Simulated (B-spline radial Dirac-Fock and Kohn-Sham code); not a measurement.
**Subshell photoionisation cross sections of Fr⁶⁺ against photon energy**

System: the Fr⁶⁺ ion, configuration [Xe] 4f14 5d10 6s2 6p1.

These are calculated numbers from an atomic code on a B-spline grid; the model is the independent-particle Dirac-Slater model, thresholds from Dirac-Fock. Values are in kb per electron; a dash marks an energy below the computed threshold.

```
hν (eV)   2p3/2     3d5/2       4s     5p3/2     6p3/2
   98.3       –         –        –         –      61.9
    118       –         –        –         –      44.3
    257       –         –        –      56.4      14.5
    297       –         –        –      47.8      11.9
    322       –         –        –      43.8      10.6
    543       –         –        –      24.7      5.48
    657       –         –        –      19.7      4.25
    782       –         –        –      15.7      3.31
    925       –         –        –      12.4      2.59
   1210       –         –        –      8.37      1.73
   1580       –         –     13.1      5.58      1.14
   1770       –         –     11.5      4.65     0.944
   3200       –      51.1     5.04      1.68     0.338
   3230       –      50.0     4.97      1.65     0.332
   6570       –      6.55     1.54     0.410    0.0818
   7530       –      4.28     1.21     0.306    0.0611
  12200       –     0.885    0.493     0.102    0.0205
  22800    2.16    0.0983    0.143    0.0215   0.00430
  37900   0.482    0.0149   0.0486   0.00540   0.00108
 118000  0.0136  0.000184  0.00351  0.000184  3.69e-05
```

At 118000 eV the multipoles beyond E1 give 38.5 % of 2p3/2, 60.0 % of 3d5/2, 16.0 % of 4s, 36.9 % of 5p3/2, 36.9 % of 6p3/2.

Run: 8.8 s of CPU time on 1 thread of Neoverse-N1 (shared host), peak memory 0.45 GiB.
